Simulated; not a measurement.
Input (PBE0/def2-TZVP):

Input:
```yaml
crystal:
  periodic: [false, false, false]
  atoms:
    - {symbol: Lu, position_ang: [0.26366456, -0.02251821, 0.32566565]}
    - {symbol: Cl, position_ang: [0.92777668, 0.36249982, -1.85516708]}
    - {symbol: Cl, position_ang: [-2.02896396, -0.26845318, 0.49503405]}
basis:
  gaussian:
    orbitals: def2-TZVP
hamiltonian:
  xc: {name: PBE0}
magnetization: {spin_polarized: true, initial_magnetization: 1}
```

Output:

```
WARN dft: RAYON_NUM_THREADS=1 ignored (pool sized by the plan → 1); use --threads N
Functional definition: PBE0
integrals: 0.14 GiB planned
1399 factors; their error is unknown
mean field: 1.54 GiB planned
mean field evaluation 1: about -58677.0752 eV, gradient 2.4e1 eV
mean field evaluation 2: about -58673.8433 eV, gradient 5.6e1 eV
mean field evaluation 4: about -58679.0910 eV, gradient 1.6e0 eV
mean field evaluation 8: about -58679.2808 eV, gradient 2.1e-1 eV
mean field evaluation 16: about -58679.2808 eV, gradient 1.2e-4 eV
mean field -58679.28083934 eV, -2156.4237966007 hartree, gradient 4.0e-5 eV, S^2 0.750811; 0 other end points of the search recorded, 0 dependent functions left out
reference -58679.28087435 eV, -2156.4237978873 hartree; 39, 38 occupied and 131, 132 virtual orbitals, 1399 factors
Total energy: -58679.28087435 eV, -2156.4237978873 hartree
```
